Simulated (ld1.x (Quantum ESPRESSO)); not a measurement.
# LDA (PZ) TM dataset for zinc (Zn), scalar-relativistic all-electron reference.

- Element: Zn
- Generator: ld1.x (Quantum ESPRESSO) 7.5
- Type: norm-conserving Troullier–Martins (Kleinman–Bylander form)
- Functional: LDA (PZ)
- Relativity: scalar-relativistic
- Frozen core: [Ne]
- Valence charge: 20
- Reference configuration: 3s2 3p6 3d10 4s2 4p0
- Partial waves: 3s (bound): rc 1.15 bohr; 3p (bound): rc 0.90 bohr; 4f channel at 0.3 Ry: rc 1.05 bohr; 3d (bound): rc 1.00 bohr
- Local potential: the d channel
- Core correction: Bessel-smoothed model core, default radius (core density twice the valence density)

Occupied shells without a wave of their own: 4s. They enter only through the test configuration that unscreens the potential, and ld1.x also counts them in the model core charge.

All-electron outer shells of the reference configuration (LDA (PZ), scalar-relativistic, ld1.x):

| shell | level (eV) | outermost node (bohr) | outermost maximum (bohr) |
| --- | --- | --- | --- |
| 2s | -1156.18 | 0.07 | 0.19 |
| 2p | -1003.46 | – | 0.15 |
| 3s | -128.62 | 0.28 | 0.59 |
| 3p | -83.26 | 0.25 | 0.59 |
| 3d | -10.42 | – | 0.56 |
| 4s | -6.23 | 0.85 | 2.09 |
| 4p | -1.23 | 0.92 | 3.04 |

What the tests gave:

```
Cutoffs needed           : 230 Ry and over 300 Ry (the cutoffs (Ry, on a coarse ladder) from which the occupation-weighted sum of valence levels, in a spherical-Bessel basis at the reference potential, stays within 10 and 1 mRy of its value at 400 Ry)
Ghost test               : no extra level below or beside the all-electron valence levels (s, p, f, d tested) (spherical-Bessel basis up to 400 Ry, 20 bohr box)
Largest excitation error : -14765 meV (all-electron minus pseudo) for 3s2 3p6 3d8 4s0 4p0, out of 7 test configurations
```

The potential misses its own reference levels by up to 1.6 eV, so it is not fit for use. ld1.x takes every shell without a wave as core, so the model core holds the 4s electrons as well and exchange and correlation see them twice. This cancels in the reference configuration, but the file is broken for other ones, and its errors say nothing about a proper core correction.

Generation and tests took about 2.5 s on one core of a shared server CPU.
